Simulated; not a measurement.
Reactions of BH5NSb, SMILES `N[BH][SbH2]`.

Gas-phase electronic energies from the program, PBE0-D4/def2-TZVP geometries. CCSD(T)/CBS adds triple-zeta CCSD(T) − MP2 to the extrapolated MP2 energy (def2 sets, frozen cores). This one scheme is used for every species. Elements past krypton have def2 core potentials. For Ge, Mg, Sb outer-core shells are correlated without core-valence functions, which leaves a few kJ/mol of doubt a bond. Scalar relativity is left out up to krypton. One conformer a species, not always the lowest.

| reaction | CCSD(T)/CBS(def2) (eV) |
| --- | --- |
| `N[BH][SbH2]` + H₂O → `NBO` + `[SbH3]` | -1.06 |
| `N[BH][SbH2]` + `CCCO` → `CC[CH2][SbH2]` + `NBO` | -1.76 |
| `N[BH][SbH2]` + `FBS` → `[SH][SbH2]` + `NBBF` | 0.77 |
| `N[BH][SbH2]` + `[BH2][AlH][AlH][CH3]` → `[BH2][AlH][SbH2]` + `[CH3][AlH][BH]N` | ? |
| `N[BH][SbH2]` + `C[CH](C)[Mg][Cl]` → `Cl[BH][SbH2]` + `C[CH](C)[Mg][NH2]` | ? |
| `N[BH][SbH2]` + `S=[CH][GeH3]` → `N[BH][GeH3]` + `S=[CH][SbH2]` | 0.15 |
| `N[BH][SbH2]` + `C=C[SiH2]S` → `C=C[SiH2]BN` + `[SH][SbH2]` | ? |
| `N[BH][SbH2]` + `C[SiH](O)CF` → `NBCF` + `C[SiH](O)[SbH2]` | -0.44 |
| `N[BH][SbH2]` + `C[SiH3]` → `[SiH3][CH2][SbH2]` + `BN` | 0.24 |
| `N[BH][SbH2]` + NH₃ → `NBN` + `[SbH3]` | -0.81 |

Problem. Fill in the missing values. (An estimate is asked.)

Solution. Computed: `N[BH][SbH2]` + `[BH2][AlH][AlH][CH3]` → `[BH2][AlH][SbH2]` + `[CH3][AlH][BH]N`: -0.23 eV; `N[BH][SbH2]` + `C[CH](C)[Mg][Cl]` → `Cl[BH][SbH2]` + `C[CH](C)[Mg][NH2]`: +2.04 eV; `N[BH][SbH2]` + `C=C[SiH2]S` → `C=C[SiH2]BN` + `[SH][SbH2]`: +0.46 eV.

Largest T1 diagnostic: 0.017, for `S=[CH][SbH2]`.

Wall-clock times of runs on species here (3 to 14 atoms): PBE0-D4/def2-TZVP relaxation (28 runs), 0.8 s to 2.1 min each; PBE0-D4/def2-TZVP vibrational analysis (25 runs), 0.8 s to 4.4 min each. They ran on 2 to 4 threads of various AMD EPYC, Arm Neoverse and Intel Xeon processors (where recorded). Some hosts were shared with other jobs. The program was a development build.
